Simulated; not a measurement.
A set of 12 reactions (ligand exchange), with CCSD(T)/CBS values in kJ/mol:

| reaction | ΔE |
| --- | --- |
| `C[SiH2][SiH](C)F` + `N[SiH2]F` → `C[SiH2]N[SiH2]F` + `C[SiH2]F` | -69.4 |
| `[SiH3][O][Cd][Cl]` + `NC=O` → `O=CN[SiH3]` + `[OH][Cd][Cl]` | 52.7 |
| `[OH][Ga]([SH])[Br]` + `O[SiH3]` → `[OH][Ga]([SH])[O][SiH3]` + HBr | 50.4 |
| `O[B](Cl)[GaH2]` + `B1CN1` → `[GaH2][N]1BC1` + `OBCl` | -85.6 |
| `[SiH3][SnH2][Cl]` + `CO[SiH](O)Br` → `CO[SiH](Br)O[SiH3]` + `[Cl][SnH3]` | -70.6 |
| `[NH2][Al]([F])[F]` + `O[SiH3]` → `[F][Al]([F])[O][SiH3]` + NH₃ | -62.9 |
| `[SiH3][O][Cd][Cl]` + `[OH][Sc]([F])[Cl]` → `[F][Sc]([Cl])[O][SiH3]` + `[OH][Cd][Cl]` | -5.7 |
| `CCN[SiH2]Cl` + `NCF` → `FCN[SiH2]Cl` + `CCN` | 15.8 |
| `[CH3][GeH]([Cl])[SeH]` + PH₃ → `P[SeH]` + `[CH3][GeH2][Cl]` | 50.3 |
| `[SiH3][SiH2][GeH2][GeH2][GeH2][SiH3]` + `BNC` → `BN(C)[SiH2][SiH3]` + `[SiH3][GeH2][GeH2][GeH3]` | 1.6 |
| `C[SiH2]S[SiH](C)Cl` + `[NH2][AlH2]` → `C[SiH2][NH][AlH2]` + `C[SiH](S)Cl` | 15.5 |
| `F[Si@H]1[O][Ge@H]1[SiH3]` + `O[SiH](F)F` → `F[SiH](F)O[SiH3]` + `F[SiH]1[O][GeH2]1` | -77.0 |

Program: an electronic-structure code. Geometries: PBE0-D4/def2-TZVP. ΔE: electronic, gas phase. CCSD(T)/CBS adds triple-zeta CCSD(T) − MP2 to the extrapolated MP2 energy (def2 sets, frozen cores). This one scheme is used for every species. Functionals use def2-TZVPP. B3LYP here is the variant with VWN-RPA as its local correlation; programs differ in this. Elements past krypton have def2 core potentials. For Br, Cd, Ga, Ge, Sc, Se, Sn outer-core shells are correlated without core-valence functions, which leaves a few kJ/mol of doubt a bond. Scalar relativity is left out up to krypton. Each species was taken in one conformer, which may not be the lowest.

Question: Give the mean, mean absolute and largest difference (level minus CCSD(T)/CBS, kJ/mol) for: PBE-D4, r2SCAN-D4, B3LYP-D4, ωB97X-V, r2SCAN, B3LYP, HF/def2-TZVPP, SCS-MP2/def2-TZVPP, CCSD/def2-TZVPP, CCSD(T)/def2-TZVPP, MP2/def2-QZVPP, SCS-MP2/def2-QZVPP, HF/CBS(def2), MP2/CBS(def2). (An estimate is asked.)

Answer: Computed: 
| level | mean | mean absolute | largest |
| --- | --- | --- | --- |
| PBE-D4 | 9.3 | 10.7 | 23.5 |
| r2SCAN-D4 | 2.8 | 2.9 | 7.7 |
| B3LYP-D4 | 1.2 | 1.8 | 4.3 |
| ωB97X-V | 1.0 | 2.5 | 6.4 |
| r2SCAN | 2.5 | 2.8 | 7.7 |
| B3LYP | -0.2 | 3.8 | -9.9 |
| HF/def2-TZVPP | -8.6 | 15.1 | -30.7 |
| SCS-MP2/def2-TZVPP | -4.2 | 6.8 | -12.6 |
| CCSD/def2-TZVPP | -2.0 | 4.6 | -8.0 |
| CCSD(T)/def2-TZVPP | -0.9 | 3.0 | 5.4 |
| MP2/def2-QZVPP | -1.6 | 3.6 | -9.9 |
| SCS-MP2/def2-QZVPP | -4.4 | 5.6 | -11.7 |
| HF/CBS(def2) | -10.5 | 16.2 | -34.7 |
| MP2/CBS(def2) | -0.7 | 2.8 | -7.8 |

The largest T1 diagnostic in the set is 0.016, for `NC=O` (customary mark 0.02).

CCSD(T)/CBS is a level of theory with its own doubt, and the functionals carry their triple-zeta basis error, so these figures describe this set and don't rank the functionals.

Wall times of runs on species here (2 to 20 atoms): PBE-D4/def2-TZVPP single point (45 runs), 0.35 to 8 s each on 2 to 6 threads, plus one NVIDIA H100 GPU for 4 of the runs; r2SCAN-D4/def2-TZVPP single point (45 runs), 0.55 to 8.5 s each on 2 to 6 threads, plus one NVIDIA H100 GPU for 4 of the runs; CCSD(T)/def2-TZVPP single point (45 runs), 0.89 s to 18 min each on 2 to 6 threads, plus one NVIDIA H100 GPU for 7 of the runs; PBE0-D4/def2-TZVP vibrational analysis (38 runs), 3.5 s to 4.5 min each on 2 to 4 threads, plus one NVIDIA H100 GPU for 2 of the runs. They ran on various AMD EPYC, Arm Neoverse and Intel Xeon processors (where recorded). Some hosts and some GPUs were shared, so the times are rough. The program was a development build.
